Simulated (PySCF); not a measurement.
NO2, charge +1.

```xyz
3

N      0.0000     0.0000     0.0000
O      0.0000     0.0000    -1.1193
O      0.0000     0.0000     1.1193
```
Charge +1, spin multiplicity 1.

Coordinates come from a TPSSh-D3(BJ)/def2-TZVP optimisation.

Computed with PBE0/pcSseg-2 run with PySCF. Non-relativistic, no solvent.

Computed absolute GIAO shielding of each atom: isotropic value and principal components (ppm):
```tsv
atom	σ(iso)	σ11	σ22	σ33	span
N1	-24.6	-210.6	-210.6	347.5	558.2
O2	87.9	-73.7	-73.7	411.3	485.0
O3	87.9	-73.7	-73.7	411.3	485.0
```
